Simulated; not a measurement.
C₆H₁₆ClNSn (`CC(C)(C)[NH][Sn]([CH3])([CH3])[Cl]`), 25 atoms. Charge 0, multiplicity 1. Correlated methods include outer-core shells of Sn, which these sets cover unevenly. Sn takes the def2 core potential. All runs use 6 threads of an AMD EPYC 7R13 on a shared host and a share of an NVIDIA H100 80 GB. Correlated methods freeze the cores.

Question: Give the basis size and wall time and peak host memory of each of these runs. RKS BLYP-D4/def2-TZVPP energy; RKS PBE0-D4/def2-QZVPP energy; RKS PBE0-D4/def2-TZVP relaxation (22 steps); RHF-MP2/def2-QZVPP energy; RHF-CCSD(T)/def2-TZVPP energy; RKS B97M-V/def2-TZVPP energy; RKS ωB97M-V/def2-QZVPP energy; RHF-CCSD(T)/def2-SVP energy; direct RPA on PBE orbitals/def2-TZVPP energy; RKS ωB97M-V/def2-SVP energy; RKS PBE0-D4/def2-SVP energy; RKS PBE-QIDH (frozen core)/def2-TZVPP energy. (Best estimate.)

Answer: the program gave: Other jobs shared the machine, so times are rough.

| level | job | functions | wall time | peak host memory (GiB) |
| --- | --- | --- | --- | --- |
| RKS PBE0-D4/def2-SVP | energy | 222 | 2.3 s | 0.87 |
| RKS ωB97M-V/def2-SVP | energy | 222 | 4.4 s | 1 |
| RKS PBE-QIDH (frozen core)/def2-TZVPP | energy | 533 | 4.8 s | 3.1 |
| direct RPA on PBE orbitals/def2-TZVPP | energy | 533 | 6 s | 3.1 |
| RKS BLYP-D4/def2-TZVPP | energy | 533 | 6.5 s | 1.1 |
| RHF-CCSD(T)/def2-SVP | energy | 222 | 6.5 s | 0.84 |
| RKS PBE0-D4/def2-QZVPP | energy | 1031 | 7 s | 1.6 |
| RKS ωB97M-V/def2-QZVPP | energy | 1031 | 7 s | 1.8 |
| RKS B97M-V/def2-TZVPP | energy | 533 | 7.5 s | 1.3 |
| RHF-MP2/def2-QZVPP | energy | 1031 | 7.5 s | 1.8 |
| RKS PBE0-D4/def2-TZVP | relaxation (22 steps) | 400 | 45 s | 1.1 |
| RHF-CCSD(T)/def2-TZVPP | energy | 533 | 87 s | 2.9 |
